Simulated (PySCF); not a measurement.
Isomers of CH5NSi2. Isolated molecules, 0 K electronic values unless said otherwise. One relaxed conformer stands for each flexible species; it need not be the lowest. Strings in code marks are SMILES.

The LUMO from two functionals at the same geometries (B3LYP-D3(BJ)/def2-TZVP), both in PySCF: PBE-D3(BJ)/def2-TZVP and B3LYP-D3(BJ)/def2-TZVP. B3LYP has the VWN-RPA correlation part, as in Gaussian. 

```tsv
species	B3LYP-D3(BJ)/def2-TZVP (eV)
`[SiH2]=CN=[SiH2]` (Si–C–N–Si torsion 180°)	-2.33
`C1=N[SiH2][SiH2]1`	-1.44
`C1=[SiH][SiH2]N1`	-1.82
`[SiH3][SiH]=C=N`	-2.03
`C=[SiH]N=[SiH2]` (C–Si–N–Si torsion 32°)	-2.60
`[H]/N=[SiH]\C=[SiH2]` (N–Si–C–Si torsion 180°)	-2.56
`[SiH2]1CN=[SiH]1`	-1.99
`C=N[SiH]=[SiH2]` (C–N–Si–Si torsion 168°)	-2.43
`C1(=N)[SiH2][SiH2]1`	-2.14
`N(=[SiH]\[SiH]=C)/[H]` (C–Si–Si–N torsion 180°)	-2.70
```

Question: What does PBE-D3(BJ)/def2-TZVP give for each?

Answer: 
- `[SiH2]=CN=[SiH2]` (Si–C–N–Si torsion 180°): -2.89
- `C1=N[SiH2][SiH2]1`: -2.34
- `C1=[SiH][SiH2]N1`: -2.46
- `[SiH3][SiH]=C=N`: -2.58
- `C=[SiH]N=[SiH2]` (C–Si–N–Si torsion 32°): -3.18
- `[H]/N=[SiH]\C=[SiH2]` (N–Si–C–Si torsion 180°): -3.15
- `[SiH2]1CN=[SiH]1`: -2.67
- `C=N[SiH]=[SiH2]` (C–N–Si–Si torsion 168°): -3.05
- `C1(=N)[SiH2][SiH2]1`: -2.98
- `N(=[SiH]\[SiH]=C)/[H]` (C–Si–Si–N torsion 180°): -3.30
Over these rows, drawn at random from the members with no instability flagged (it was tested for open shells, ions and some series alone), PBE minus B3LYP-D3(BJ): mean -0.66 eV, from -0.91 eV to -0.55 eV.
